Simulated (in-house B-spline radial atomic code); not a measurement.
Spin-orbit splittings of orbital energies (j = l + 1/2 less j = l - 1/2) and ratios of mean radii (lower j over upper j) along the 105-electron series, configuration [Rn] 5f14 6d5. Computed with a radial B-spline atomic code at the basis-set limit: Dirac-Hartree-Fock, average of the configuration, finite nuclei.

For ions that NIST doesn't list, the configuration is carried over from the isoelectronic series.

```json
{"ion": "Mt4+", "Z": "109", "splitting of 5f (eV)": "5.1418", "radius ratio of 5f": "0.97628", "splitting of 6p (eV)": "36.838", "radius ratio of 6p": "0.83103", "splitting of 6d (eV)": "2.6081", "radius ratio of 6d": "0.95048"}
{"ion": "Ds5+", "Z": "110", "splitting of 5f (eV)": "5.5911", "radius ratio of 5f": "0.97689", "splitting of 6p (eV)": "40.655", "radius ratio of 6p": "0.83247", "splitting of 6d (eV)": "3.159", "radius ratio of 6d": "0.95278"}
{"ion": "Rg6+", "Z": "111", "splitting of 5f (eV)": "6.0661", "radius ratio of 5f": "0.97737", "splitting of 6p (eV)": "44.8", "radius ratio of 6p": "0.83336", "splitting of 6d (eV)": "3.7427", "radius ratio of 6d": "0.95444"}
{"ion": "Cn7+", "Z": "112", "splitting of 5f (eV)": "?", "radius ratio of 5f": "?", "splitting of 6p (eV)": "?", "radius ratio of 6p": "?", "splitting of 6d (eV)": "?", "radius ratio of 6d": "?"}
{"ion": "Fl9+", "Z": "114", "splitting of 5f (eV)": "7.6498", "radius ratio of 5f": "0.97825", "splitting of 6p (eV)": "59.331", "radius ratio of 6p": "0.83331", "splitting of 6d (eV)": "5.7003", "radius ratio of 6d": "0.95736"}
{"ion": "Mc10+", "Z": "115", "splitting of 5f (eV)": "8.2323", "radius ratio of 5f": "0.97842", "splitting of 6p (eV)": "64.936", "radius ratio of 6p": "0.83253", "splitting of 6d (eV)": "6.4252", "radius ratio of 6d": "0.95792"}
{"ion": "Lv11+", "Z": "116", "splitting of 5f (eV)": "?", "radius ratio of 5f": "?", "splitting of 6p (eV)": "?", "radius ratio of 6p": "?", "splitting of 6d (eV)": "?", "radius ratio of 6d": "?"}
{"ion": "Ts12+", "Z": "117", "splitting of 5f (eV)": "9.4832", "radius ratio of 5f": "0.97861", "splitting of 6p (eV)": "77.414", "radius ratio of 6p": "0.83007", "splitting of 6d (eV)": "7.9907", "radius ratio of 6d": "0.95865"}
{"ion": "Og13+", "Z": "118", "splitting of 5f (eV)": "10.153", "radius ratio of 5f": "0.97865", "splitting of 6p (eV)": "84.344", "radius ratio of 6p": "0.82842", "splitting of 6d (eV)": "8.8335", "radius ratio of 6d": "0.95887"}
```

(1) Fill in the row of Cn7+.

(2) Fill in the row of Lv11+.

(3) With what power of Z does the column «splitting of 6d (eV)» change over this range?

Answers

(1) splitting of 5f (eV): 6.5672; radius ratio of 5f: 0.97775; splitting of 6p (eV): 49.284; radius ratio of 6p: 0.83377; splitting of 6d (eV): 4.3602; radius ratio of 6d: 0.95569.

(2) splitting of 5f (eV): 8.8433; radius ratio of 5f: 0.97853; splitting of 6p (eV): 70.953; radius ratio of 6p: 0.83144; splitting of 6d (eV): 7.1883; radius ratio of 6d: 0.95834.

(3) A fit of the logarithm of its size against log Z from Z = 109 to 118 has slope 15.19. An unscreened hydrogenic electron would give 4 at low Z; screening makes the apparent power larger near the neutral end, and relativity raises it again at high Z.

Time and hardware: 9 timed runs behind this needed 1.3 to 2.1 s of wall time each (median 1.9 s), on one thread (processor not recorded).
